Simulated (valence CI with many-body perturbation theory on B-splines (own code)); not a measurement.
Values are calculated unless marked as measured or tabulated.
**Basis-set convergence for Hs⁹⁵⁺**

Level of theory: valence CI with perturbative core correlation (CI+MBPT): three valence electrons over a frozen Dirac-Fock core [Ne], a basis of 9 s, 9 p, 8 d, 6 f, 3 g, 1 h functions for each j, with the one-electron correlation potential Σ1, the two-electron term Σ2, the three-electron term Σ3, Breit, model QED; selected CI, second order for the rest, scaled by the run's own slope (own B-spline code, finite nucleus).

No measured spectrum was set against this ion. As an estimate, large intervals hold to a few tenths of a per cent, small ones and those within an open d or f shell to about a per cent.

The reference run has the lowest level (3s^2 3p1/2) J=1/2 and an ionisation energy of 17710.6 eV. Its largest variational space holds 8389 state functions.

Levels are named by their leading jj configuration (3d3/2^4 stands for four electrons in 3d with j = 3/2), which in mixed levels can hold well under half, so a name can repeat and another be missing. Letters in brackets count levels of one name in rising energy.

Changed runs:
A. basis 6 s, 6 p, 5 d, 3 f, 1 g
B. basis 5 s, 5 p, 4 d, 2 f

Excitation energies of the reference run in cm⁻¹, and shifts in cm⁻¹:

```
                     Level  Reference       A      B
        (3s 3p1/2^2) J=1/2    2554110    -110   -238
        (3s^2 3p3/2) J=3/2   19870400    +2.8   -123
(3s 3p1/2 3p3/2) J=3/2 [a]   21978200    -222   -838
    (3s 3p1/2 3p3/2) J=5/2   22227800     +70   -159
(3s 3p1/2 3p3/2) J=3/2 [b]   22404200     +20   -207
    (3s 3p1/2 3p3/2) J=1/2   22626700     +32    -59
        (3s^2 3d3/2) J=3/2   23044100    +326   +902
(3s 3p1/2 3d3/2) J=3/2 [a]   24698800    -134   -649
    (3s 3p1/2 3d3/2) J=5/2   24969500    +195   +125
     (3p1/2^2 3p3/2) J=3/2   25011500     -90   -357
    (3s 3p1/2 3d3/2) J=1/2   25369700    +278   +453
(3s 3p1/2 3d3/2) J=3/2 [b]   25576300    +245   +729
    Ionisation energy (eV)    17710.6  -0.018  -0.09
```

Cost: 3 timed runs behind this took 10 to 18 s of wall time each, on one thread of Arm Neoverse V1. The hosts were shared, so the times are rough.
